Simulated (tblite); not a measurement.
Level: GFN2-xTB in tblite, geometry and Hessian alike; calculated harmonic values, unscaled, isolated species. This tight-binding method is rough: wavenumbers can miss measured ones by several per cent, in bad cases by 10 to 20. Modes of hydrogen on phosphorus and silicon can be 10 to 20 % off. One conformer each. Open shells enter through the occupations alone, without spin polarisation, and single modes of such species can be off by tens of per cent. Thermal functions are those of the rigid rotor and harmonic oscillator, without mixing of conformers.

**Question.** Order these by their ideal-gas entropy at 298.15 K and 1 bar, highest first (J/(mol K)).
A. `CCC([NH])=S` [radical]
B. `S([Si@@H]([SiH2]O)C)[CH2]` [radical]
C. `CC(=S)C#CC([O])=O` [radical]
D. `C[C@@H]1CP[C@H]1[SiH3]`
E. `C=CC/P=C(/C)F`

**Answer.** B (454.4), C (423.8), E (391.5), D (375.7), A (337.9).

| SMILES | atoms | mass (u) | symmetry number | modes under 300 cm⁻¹ | ZPE (kJ/mol) | S translation (J/(mol K)) | S rotation | S vibration | S spin | S | Cp |
| --- | --- | --- | --- | --- | --- | --- | --- | --- | --- | --- | --- |
| [CH2]S[Si@H](C)[SiH2]O | 15 | 136.99 | 1 | 9 | 261.8 | 170.2 | 122.2 | 156.3 | 5.8 | 454.4 | 172.5 |
| CC(=S)C#CC([O])=O | 11 | 126.99 | 1 | 7 | 165.5 | 169.3 | 123.4 | 125.4 | 5.8 | 423.8 | 129.9 |
| C=CC/P=C(/C)F | 15 | 118.03 | 1 | 6 | 301.1 | 168.4 | 118.6 | 104.6 | 0.0 | 391.5 | 135.7 |
| C[C@@H]1CP[C@H]1[SiH3] | 17 | 118.04 | 1 | 6 | 347.3 | 168.4 | 118.4 | 88.9 | 0.0 | 375.7 | 141.6 |
| CCC([NH])=S | 11 | 88.02 | 1 | 3 | 225.5 | 164.7 | 110.6 | 56.8 | 5.8 | 337.9 | 94.3 |

Entropies and Cp are for 298.15 K and 1 bar.

Run times: 5 timed runs behind this (GFN2-xTB harmonic vibrations; inputs of 11 to 17 atoms) took 0.31 to 0.61 s of wall time each (median 0.45 s), on one thread of various Arm Neoverse and Intel Xeon processors. The hosts were shared with other jobs.
